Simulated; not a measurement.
Reactions of BFH3N (`NBF`).

Isolated molecules relaxed with PBE0-D4/def2-TZVP; ΔE leaves out vibrations. CBS: MP2 limit from def2 TZ/QZ plus the TZ coupled-cluster correction, frozen cores. Small cases extrapolate CCSD(T) itself. DFT in def2-TZVPP. Open shells (•) are unrestricted, without spin–orbit coupling. Spin–orbit coupling would lower the free atoms: a little for Cl. For Ge, Se outer-core shells are correlated without core-valence functions, so the limit isn't a true one: a few kJ/mol of doubt a bond, and 10 to 20 or more in all where bonds break to atoms. Scalar relativity is left out up to krypton. One conformer a species, not always the lowest.

```csv
reaction,MP2/CBS(def2) (eV),B97M-V (eV),r2SCAN-D4 (eV),ωB97X-V (eV),CCSD(T)/CBS(def2) (eV)
`NBF` → `N[B]F`• + H•,4.84,4.88,4.68,4.92,4.95
`NBF` + `[CH3]`• → `N[B]F`• + CH₄,-0.03,0.02,-0.01,0.05,0.05
`NBF` + H₂O → `NBO` + H–F,0.17,0.25,0.22,0.22,0.20
`NBF` + Cl• → `N[B]F`• + HCl,0.15,0.21,0.08,0.33,0.28
`NBF` + `C[Si](C)(C)O` → `C[Si](C)(C)OBF` + NH₃,-0.26,-0.29,-0.24,-0.25,-0.27
`NBF` + `F[C](F)F`• → `N[B]F`• + `FC(F)F`,-0.07,0.03,0.03,0.08,-0.02
`NBF` + `C[SeH]` → `C[Se]BF` + NH₃,0.54,0.61,0.59,0.65,0.57
`NBF` + `C[NH][GeH3]` → `C[N]([GeH3])BF` + NH₃,-0.16,-0.11,-0.10,-0.10,-0.15
`NBF` + HCl → `NBCl` + H–F,0.37,0.54,0.49,0.50,0.43
`NBF` + `PS` → `NBPS` + H–F,1.27,1.45,1.40,1.40,1.30
```

Largest T1 diagnostic: 0.014, for `F[C](F)F`•.

Extrapolated directly: `NBF` + H₂O → `NBO` + H–F.

Wall-clock times of runs on species here (2 to 17 atoms): PBE0-D4/def2-TZVPP single point (20 runs), 0.15 to 9 s each on 2 to 4 threads, plus one NVIDIA H100 GPU for one of the runs; PBE0-D4/def2-TZVP vibrational analysis (19 runs), 0.8 s to 2.8 min each on 2 to 4 threads, plus one NVIDIA H100 GPU for one of the runs. They ran on various AMD EPYC, Arm Neoverse and Intel Xeon processors (where recorded). Some hosts and some GPUs were shared, and the program was a development build.
